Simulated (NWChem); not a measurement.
System: BH₂OCl₂F; SMILES of its parts FB(Cl)Cl.O

```xyz
7

B      0.2116     0.0346     0.1839
F      1.0193    -0.0035     1.2687
Cl    -0.6556     1.5834    -0.0780
Cl    -0.7633    -1.4895    -0.0799
O      1.3321    -0.0818    -1.0663
H      1.2100    -0.9752    -1.4310
H      2.2137    -0.0458    -0.6613
```
Atoms are numbered in this order, from 1.

Geometry: optimised at PBE0/def2-SVP. B3LYP is NWChem's, with the RPA form of VWN correlation.

### Question
Give the principal values of the shielding tensors (ppm) of B1, F2, Cl3, Cl4, O5 from B3LYP/6-31G* (spherical d), GIAO (NWChem), with their diamagnetic and paramagnetic parts as GIAO splits them.

### Answer
| atom | σ11 | σ22 | σ33 | isotropic | diamagnetic | paramagnetic |
|---|---|---|---|---|---|---|
| B1 | 82.9 | 97.3 | 110.8 | 97.0 | 196.8 | -99.8 |
| F2 | 244.9 | 287.7 | 353.7 | 295.4 | 473.9 | -178.5 |
| Cl3 | 771.3 | 810.7 | 1025.1 | 869.0 | 1147.9 | -278.8 |
| Cl4 | 708.2 | 802.0 | 1042.7 | 851.0 | 1147.8 | -296.8 |
| O5 | 168.4 | 223.9 | 294.2 | 228.8 | 393.0 | -164.1 |
